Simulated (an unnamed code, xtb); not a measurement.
## Relaxing a trial structure of CHClSiSn

The starting geometry of this gas-phase singlet has its atoms placed at random.

```xyz
5

C     0.4162    0.6686    0.6467
Cl   -0.3305   -0.9325    1.0971
Si    0.5214   -1.1967   -1.2706
Sn   -0.5603    1.5467   -0.9793
H     1.0761   -1.2764    0.5030
```

Problem. One run relaxed it with r2SCAN-D4/def2-SVP. What is a likely outcome?

Solution. It ends as a structure given below by its coordinates. Distances that change by over a tenth: Cl2–Si3 (2.53 → 3.30 Å). Contacts that open: Cl2–H5 (1.57 → 4.02 Å). Contacts that close: C1–Si3 (2.68 → 1.76 Å), Si3–Sn4 (2.96 → 2.54 Å), Si3–H5 (1.86 → 1.51 Å).

The energy falls by 5.72 eV over 14 steps:

```csv
step,E − E(last) (eV)
1,5.725
2,4.409
4,2.344
5,1.855
7,0.843
8,0.441
10,0.004
11,0.000
13,0.000
14,0.000
```

Final geometry (Å):

```
atom    x (Å)    y (Å)    z (Å)
   C  -0.2394   0.0051   0.4440
  Cl  -0.9526  -0.3408   1.9645
  Si   0.9389  -0.5766  -0.7277
  Sn  -0.4005   1.5452  -1.0932
   H   1.7766  -1.8231  -0.5907
```

From the same start GFN2-xTB reaches the same bonding as this run.

From so rough a start the end depends on the optimiser's path, so another program may land elsewhere. The end wasn't checked by frequencies. Atoms past krypton carry core potentials, without spin–orbit terms. Run with the unnamed code, 20 s on 2 threads of Intel(R) Xeon(R) 6975P-C (Granite Rapids), on a shared host.
